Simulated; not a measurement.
The numbers below are computed, except where a source is named.
Neutral neptunium, 93 electrons, occupied as [Hg] 5f4 6p5 6d1 7s2 6f1 (not the ground configuration).

Code: a radial shooting solver on a logarithmic mesh with Libxc functionals. Model: scalar-relativistic Kohn-Sham, LDA (Slater exchange, Perdew-Wang correlation), spin-unpolarised, spherical densities, finite nucleus; Fermi nuclear charge, rms radius 5.7436 fm.

Energy parts (eV):
| part | energy |
|---|---|
| total | -781867.12 |
| kinetic | 922107.57 |
| electron-nucleus | -1981164.86 |
| Hartree | 289884.18 |
| exchange-correlation | -12694.01 |

Orbitals (lengths in bohr, moments of r in powers of bohr):
| orbital | occ. | eigenvalue (eV) | <1/r> |
|---|---|---|---|
| 1s | 2 | -118946.0 | 124.9 |
| 2s | 2 | -22344.34 | 29.45 |
| 2p | 6 | -18517.30 | 24.48 |
| 3s | 2 | -5669.082 | 10.85 |
| 3p | 6 | -4609.006 | 9.454 |
| 3d | 10 | -3699.651 | 8.763 |
| 4s | 2 | -1460.261 | 4.741 |
| 4p | 6 | -1113.843 | 4.161 |
| 4d | 10 | -769.1969 | 3.760 |
| 4f | 14 | -405.5540 | 3.418 |
| 5s | 2 | -333.8537 | 2.151 |
| 5p | 6 | -225.6669 | 1.853 |
| 5d | 10 | -113.0105 | 1.539 |
| 6s | 2 | -58.0221 | 0.9256 |
| 6p | 5 | -31.5839 | 0.7398 |
| 5f | 4 | -12.3048 | 0.9857 |
| 7s | 2 | -8.9983 | 0.3567 |
| 6d | 1 | -8.0906 | 0.4696 |
| 7p | 0 | -4.3860 | 0.2648 |
| 7d | 0 | -1.0472 | 0.1171 |
| 6f | 1 | -0.4247 | 0.06946 |

The highest occupied level is 6f at -0.425 eV. The configuration is held as typed, so some empty levels lie below it. The density falls to 0.001 e/bohr^3 at r = 4.97 bohr.

Run time: the calculation behind this needed 0.21 s on one thread (processor not recorded).
